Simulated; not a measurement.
Reactions of `Cl[SiH2][SiH2][GeH3]`.

Isolated molecules relaxed with PBE0-D4/def2-TZVP; ΔE leaves out vibrations. CBS: MP2 limit from def2 TZ/QZ plus the TZ coupled-cluster correction, frozen cores. This one scheme is used for every species. Functionals use def2-TZVPP. def2 core potentials past Kr. For Ge, Sn outer-core shells are correlated without core-valence functions, which leaves a few kJ/mol of doubt a bond. Scalar relativity is left out up to krypton. Each species was taken in one conformer, which may not be the lowest.

```csv
reaction,B2PLYP (kJ/mol),ωB97M-V (kJ/mol)
`Cl[SiH2][SiH2][GeH3]` + `[SH][SnH2][Cl]` → `S[SiH2][SiH2][GeH3]` + `[Cl][SnH2][Cl]`,10,9
`Cl[SiH2][SiH2][GeH3]` + `[SiH3][GeH3]` → `[SiH3][GeH2][SiH2][SiH2][GeH3]` + HCl,68,64
`Cl[SiH2][SiH2][GeH3]` + `O[SiH2][SiH2]CCl` → `O[SiH2][SiH2][SiH2]Cl` + `ClC[SiH2][GeH3]`,-1,-1
`Cl[SiH2][SiH2][GeH3]` + `BOC(N)S` → `BO[SiH2][GeH3]` + `NC(S)[SiH2]Cl`,-114,-116
`Cl[SiH2][SiH2][GeH3]` + `NB(O)F` → `OB(F)[NH][GeH3]` + `[SiH3][SiH2]Cl`,7,10
```

(1) Give the CCSD(T)/CBS values in the same order. (Estimate.)

Largest T1 diagnostic: 0.014, for `BOC(N)S`.

Results:

(1) The calculation gave: 9, 57, -1, -117, 11 kJ/mol.

Wall-clock times of runs on species here: CCSD(T)/def2-TZVPP single point (16 runs), 0.25 s to 4.5 min each. They ran on 2 to 4 threads of various Arm Neoverse and Intel Xeon processors (where recorded), plus one NVIDIA H100 GPU for one of the runs. Some shared hosts and GPUs; development build.
